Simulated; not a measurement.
`CBC(C)N` + CH₃OH → `CBOC` + `CCN`  (ligand exchange at a B–C bond)

Program: an electronic-structure code. Geometries: PBE0-D4/def2-TZVP. ΔE: electronic, gas phase. CCSD(T)/CBS adds triple-zeta CCSD(T) − MP2 to the extrapolated MP2 energy (def2 sets, frozen cores). This one scheme is used for every species. Functionals use def2-TZVPP. B3LYP here is the variant with VWN-RPA as its local correlation; programs differ in this. One conformer a species, not always the lowest.

Problem. Is it downhill or uphill in electronic energy at CCSD(T)/CBS, and by how much? (Estimate.)

Solution. The program gave: Downhill: ΔE = -153.7 kJ/mol.

Problem. What do these levels give: PBE-D4, PBE0-D4, B3LYP-D4, B2PLYP, PBE, r2SCAN, HF/def2-TZVPP, MP2/def2-TZVPP, SCS-MP2/def2-TZVPP, CCSD(T)/def2-TZVPP, HF/def2-QZVPP, MP2/def2-QZVPP? (An estimate is asked.)

Solution. The program gave: PBE-D4 -152.8, PBE0-D4 -151.9, B3LYP-D4 -158.9, B2PLYP -162.9, PBE -156.8, r2SCAN -157.9, HF/def2-TZVPP -166.8, MP2/def2-TZVPP -155.6, SCS-MP2/def2-TZVPP -158.4, CCSD(T)/def2-TZVPP -156.6, HF/def2-QZVPP -167.1, MP2/def2-QZVPP -154.1 kJ/mol.

Largest T1 diagnostic among the species: 0.012.

The D4 term adds +6.3 kJ/mol with B3LYP and +3.6 kJ/mol with PBE0; it sums over pairs of atoms, weighted by their polarisabilities, and B3LYP, whose exchange is more repulsive, gets the larger term. In def2-TZVPP, CCSD(T) changes the Hartree–Fock value by +10.2 kJ/mol (the triples alone add +0.3 kJ/mol) and MP2 changes it by +11.2 kJ/mol.

Wall-clock times of runs on species here (6 to 15 atoms): PBE-D4/def2-TZVPP single point (4 runs), 1.2 to 3.6 s each on 2 to 4 threads; B3LYP-D4/def2-TZVPP single point (4 runs), 1.6 to 6.5 s each on 2 to 4 threads; PBE0-D4/def2-TZVP vibrational analysis (3 runs), 29 s to 2.5 min each on 2 threads; CCSD(T)/def2-QZVPP single point, 87 s on 2 threads. The processor was Arm Neoverse V1 (where recorded). Some hosts were shared, and the program was a development build.
